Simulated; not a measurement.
**Molecular dynamics of C$_{2}$H$_{12}$BNSi$_{2}$**

input.yaml

```yaml
crystal:
  periodic: [false, false, false]
  atoms:
    - { symbol: B, position_ang: [0.419158, -0.979791, -1.831303] }
    - { symbol: C, position_ang: [0.736543, -1.053967, -0.330543] }
    - { symbol: Si, position_ang: [2.619303, -0.942299, -0.1007] }
    - { symbol: Si, position_ang: [-0.049286, 0.427175, 0.551099] }
    - { symbol: "N", position_ang: [-1.828857, 0.289906, 0.367727] }
    - { symbol: C, position_ang: [-2.571916, 1.401213, 1.06686] }
    - { symbol: H, position_ang: [0.721537, -0.019705, -2.452402] }
    - { symbol: H, position_ang: [-0.126529, -1.858903, -2.401131] }
    - { symbol: H, position_ang: [0.37922, -1.985772, 0.14187] }
    - { symbol: H, position_ang: [3.118029, 0.322087, -0.617601] }
    - { symbol: H, position_ang: [3.283732, -2.035489, -0.793588] }
    - { symbol: H, position_ang: [2.936147, -1.031436, 1.317976] }
    - { symbol: H, position_ang: [0.527232, 1.659932, 0.006824] }
    - { symbol: H, position_ang: [0.217651, 0.395681, 1.983586] }
    - { symbol: H, position_ang: [-2.076406, 0.379692, -0.662368] }
    - { symbol: H, position_ang: [-2.342893, 2.434551, 0.703087] }
    - { symbol: H, position_ang: [-2.334565, 1.365752, 2.15048] }
    - { symbol: H, position_ang: [-3.6655, 1.242772, 0.951925] }
basis:
  gaussian: { orbitals: STO-3G }
hamiltonian:
  xc: pbe
  dispersion: d4
md:
  timestep: 0.25
  n_steps: 141
  ensemble: nvt_langevin
  temperature: 700.0
  initial_velocities: maxwell_boltzmann
  seed: 284685
  friction: 0.001
  masses: [{ species: H, mass: 2.014 }]
scf:
  lower_state_search: "off"
```

Launched with:

```bash
$ dft run input.yaml --threads 1 --pin off --max-ram 2048MiB --backend cpu --events-out ev --progress --plain --runs-dir out
```

It starts from a relaxed structure.

Output, in part (one step line in 3, the closing report, with atoms numbered from 0):

```
md step     0: t =     0.00 fs  T =   661.1 K  F+E_penalty+E_count = -19940.18645614 eV  E_kin = 1.538194 eV  (14 SCF iters)
md step     3: t =     0.75 fs  T =   643.6 K  F+E_penalty+E_count = -19940.15869636 eV  E_kin = 1.497445 eV  (12 SCF iters)
md step     6: t =     1.50 fs  T =   614.3 K  F+E_penalty+E_count = -19940.08319060 eV  E_kin = 1.429273 eV  (12 SCF iters)
md step     9: t =     2.25 fs  T =   572.6 K  F+E_penalty+E_count = -19939.97607509 eV  E_kin = 1.332318 eV  (12 SCF iters)
md step    12: t =     3.00 fs  T =   523.6 K  F+E_penalty+E_count = -19939.85932428 eV  E_kin = 1.218283 eV  (12 SCF iters)
md step    15: t =     3.75 fs  T =   479.9 K  F+E_penalty+E_count = -19939.75167015 eV  E_kin = 1.116671 eV  (12 SCF iters)
md step    18: t =     4.50 fs  T =   438.9 K  F+E_penalty+E_count = -19939.66203438 eV  E_kin = 1.021075 eV  (12 SCF iters)
md step    21: t =     5.25 fs  T =   415.8 K  F+E_penalty+E_count = -19939.59511704 eV  E_kin = 0.967494 eV  (12 SCF iters)
md step    24: t =     6.00 fs  T =   399.3 K  F+E_penalty+E_count = -19939.54845631 eV  E_kin = 0.929073 eV  (12 SCF iters)
md step    27: t =     6.75 fs  T =   378.7 K  F+E_penalty+E_count = -19939.51468916 eV  E_kin = 0.881008 eV  (12 SCF iters)
md step    30: t =     7.50 fs  T =   369.9 K  F+E_penalty+E_count = -19939.48498151 eV  E_kin = 0.860545 eV  (12 SCF iters)
md step    33: t =     8.25 fs  T =   356.0 K  F+E_penalty+E_count = -19939.45414817 eV  E_kin = 0.828242 eV  (12 SCF iters)
md step    36: t =     9.00 fs  T =   345.8 K  F+E_penalty+E_count = -19939.42372892 eV  E_kin = 0.804504 eV  (12 SCF iters)
md step    39: t =     9.75 fs  T =   335.9 K  F+E_penalty+E_count = -19939.39441555 eV  E_kin = 0.781584 eV  (12 SCF iters)
md step    42: t =    10.50 fs  T =   329.5 K  F+E_penalty+E_count = -19939.36718330 eV  E_kin = 0.766578 eV  (13 SCF iters)
md step    45: t =    11.25 fs  T =   314.0 K  F+E_penalty+E_count = -19939.34349242 eV  E_kin = 0.730626 eV  (13 SCF iters)
md step    48: t =    12.00 fs  T =   301.9 K  F+E_penalty+E_count = -19939.32337934 eV  E_kin = 0.702434 eV  (13 SCF iters)
md step    51: t =    12.75 fs  T =   294.5 K  F+E_penalty+E_count = -19939.30585855 eV  E_kin = 0.685108 eV  (12 SCF iters)
md step    54: t =    13.50 fs  T =   286.4 K  F+E_penalty+E_count = -19939.29141267 eV  E_kin = 0.666470 eV  (12 SCF iters)
md step    57: t =    14.25 fs  T =   283.8 K  F+E_penalty+E_count = -19939.28257076 eV  E_kin = 0.660230 eV  (13 SCF iters)
md step    60: t =    15.00 fs  T =   283.9 K  F+E_penalty+E_count = -19939.28665326 eV  E_kin = 0.660524 eV  (13 SCF iters)
md step    63: t =    15.75 fs  T =   295.1 K  F+E_penalty+E_count = -19939.30969841 eV  E_kin = 0.686709 eV  (13 SCF iters)
md step    66: t =    16.50 fs  T =   312.4 K  F+E_penalty+E_count = -19939.35025185 eV  E_kin = 0.726839 eV  (13 SCF iters)
md step    69: t =    17.25 fs  T =   334.6 K  F+E_penalty+E_count = -19939.40121320 eV  E_kin = 0.778406 eV  (12 SCF iters)
md step    72: t =    18.00 fs  T =   361.5 K  F+E_penalty+E_count = -19939.45325546 eV  E_kin = 0.840984 eV  (12 SCF iters)
md step    75: t =    18.75 fs  T =   384.8 K  F+E_penalty+E_count = -19939.49475502 eV  E_kin = 0.895414 eV  (12 SCF iters)
md step    78: t =    19.50 fs  T =   394.2 K  F+E_penalty+E_count = -19939.51289601 eV  E_kin = 0.917233 eV  (12 SCF iters)
md step    81: t =    20.25 fs  T =   387.5 K  F+E_penalty+E_count = -19939.50223131 eV  E_kin = 0.901559 eV  (12 SCF iters)
md step    84: t =    21.00 fs  T =   385.3 K  F+E_penalty+E_count = -19939.46551409 eV  E_kin = 0.896562 eV  (12 SCF iters)
md step    87: t =    21.75 fs  T =   369.9 K  F+E_penalty+E_count = -19939.41302082 eV  E_kin = 0.860540 eV  (12 SCF iters)
md step    90: t =    22.50 fs  T =   341.9 K  F+E_penalty+E_count = -19939.35940229 eV  E_kin = 0.795575 eV  (12 SCF iters)
md step    93: t =    23.25 fs  T =   329.6 K  F+E_penalty+E_count = -19939.32030237 eV  E_kin = 0.766987 eV  (12 SCF iters)
md step    96: t =    24.00 fs  T =   330.4 K  F+E_penalty+E_count = -19939.30873632 eV  E_kin = 0.768720 eV  (12 SCF iters)
md step    99: t =    24.75 fs  T =   343.0 K  F+E_penalty+E_count = -19939.32754777 eV  E_kin = 0.798134 eV  (12 SCF iters)
md step   102: t =    25.50 fs  T =   374.2 K  F+E_penalty+E_count = -19939.36384687 eV  E_kin = 0.870623 eV  (12 SCF iters)
md step   105: t =    26.25 fs  T =   387.3 K  F+E_penalty+E_count = -19939.39965447 eV  E_kin = 0.901218 eV  (12 SCF iters)
md step   108: t =    27.00 fs  T =   403.3 K  F+E_penalty+E_count = -19939.41713302 eV  E_kin = 0.938262 eV  (12 SCF iters)
md step   111: t =    27.75 fs  T =   403.8 K  F+E_penalty+E_count = -19939.40610603 eV  E_kin = 0.939493 eV  (12 SCF iters)
md step   114: t =    28.50 fs  T =   390.0 K  F+E_penalty+E_count = -19939.36167622 eV  E_kin = 0.907482 eV  (12 SCF iters)
md step   117: t =    29.25 fs  T =   363.0 K  F+E_penalty+E_count = -19939.29067141 eV  E_kin = 0.844639 eV  (13 SCF iters)
md step   120: t =    30.00 fs  T =   332.6 K  F+E_penalty+E_count = -19939.20736688 eV  E_kin = 0.773843 eV  (13 SCF iters)
md step   123: t =    30.75 fs  T =   292.1 K  F+E_penalty+E_count = -19939.12870840 eV  E_kin = 0.679633 eV  (11 SCF iters)
md step   126: t =    31.50 fs  T =   274.0 K  F+E_penalty+E_count = -19939.06771000 eV  E_kin = 0.637595 eV  (12 SCF iters)
md step   129: t =    32.25 fs  T =   260.3 K  F+E_penalty+E_count = -19939.03216679 eV  E_kin = 0.605642 eV  (12 SCF iters)
md step   132: t =    33.00 fs  T =   262.5 K  F+E_penalty+E_count = -19939.02769015 eV  E_kin = 0.610725 eV  (12 SCF iters)
md step   135: t =    33.75 fs  T =   264.0 K  F+E_penalty+E_count = -19939.05033317 eV  E_kin = 0.614153 eV  (12 SCF iters)
md step   138: t =    34.50 fs  T =   278.2 K  F+E_penalty+E_count = -19939.08480935 eV  E_kin = 0.647298 eV  (12 SCF iters)
md step   141: t =    35.25 fs  T =   300.4 K  F+E_penalty+E_count = -19939.12230349 eV  E_kin = 0.698993 eV  (12 SCF iters)
Total energy: -19939.12233296 eV, -732.7492305139 hartree
Atom 0 at     0.451057    -0.842741    -1.786278 Å, force     0.590091    -0.498617     1.715352 eV/Å
Atom 1 at     0.617324    -1.083269    -0.219026 Å, force     1.120734     1.487413    -2.467727 eV/Å
Atom 2 at     2.532177    -0.907001     0.022149 Å, force    -0.571982     0.009800    -0.536283 eV/Å
Atom 3 at    -0.038354     0.525814     0.513070 Å, force     0.711629    -1.760476    -0.699021 eV/Å
Atom 4 at    -1.739483     0.121724     0.340712 Å, force    -0.555171     0.404467    -0.132859 eV/Å
Atom 5 at    -2.577400     1.206421     0.944874 Å, force     0.080754     0.057312     2.258145 eV/Å
Atom 6 at     0.491037     0.283448    -2.097346 Å, force     0.120480     0.209784    -0.650443 eV/Å
Atom 7 at     0.379869    -1.688157    -2.599246 Å, force    -0.258226    -0.158316    -0.046725 eV/Å
Atom 8 at     0.172257    -2.018600     0.130958 Å, force     0.243702    -0.262063     0.458369 eV/Å
Atom 9 at     2.990796     0.430839    -0.281606 Å, force    -0.275665     0.326393    -0.104361 eV/Å
Atom 10 at     3.324421    -1.723263    -0.881377 Å, force     0.028610    -0.448744     0.296325 eV/Å
Atom 11 at     2.801507    -1.054106     1.430752 Å, force     0.230143    -0.469930     0.288379 eV/Å
Atom 12 at     0.456374     1.668060    -0.183182 Å, force     0.078033     0.650462    -0.786954 eV/Å
Atom 13 at     0.531082     0.742957     1.770052 Å, force    -0.166551     0.078850     1.976471 eV/Å
Atom 14 at    -1.874749     0.050199    -0.721826 Å, force    -0.371728     0.416926     0.377234 eV/Å
Atom 15 at    -2.183999     2.257532     1.025089 Å, force     0.177670    -0.225187    -0.691820 eV/Å
Atom 16 at    -2.664694     0.898618     2.037686 Å, force    -0.303385     0.311254    -0.778937 eV/Å
Atom 17 at    -3.580324     1.265645     0.536248 Å, force    -0.879137    -0.129330    -0.475144 eV/Å
Dipole moment:     0.015269     0.186854     0.127276 e Å
```

The run went to its last step. The mean temperature of the second half is 51 % below the set value. A run of 0.035 ps of so small a system gives no equilibrium averages. Limits of this set-up: minimal basis.

The same pairs are bonded in the first frame and the last. Pairs count as bonded within 1.25 times the sum of covalent radii (0.12 Å more for H–H).

Last frame:

```xyz
18
Properties=species:S:1:pos:R:3
B 0.451 -0.843 -1.786
C 0.617 -1.083 -0.219
Si 2.532 -0.907 0.022
Si -0.038 0.526 0.513
N -1.740 0.122 0.341
C -2.577 1.206 0.945
H 0.491 0.283 -2.097
H 0.380 -1.688 -2.599
H 0.172 -2.019 0.131
H 2.991 0.431 -0.282
H 3.324 -1.723 -0.881
H 2.801 -1.054 1.431
H 0.456 1.668 -0.183
H 0.531 0.743 1.770
H -1.875 0.050 -0.722
H -2.184 2.257 1.025
H -2.665 0.899 2.038
H -3.580 1.266 0.536
```

Time of the run: 6.1 min on 1 thread of Arm Neoverse V2, with other jobs on the host, peak memory 0.092 GiB.
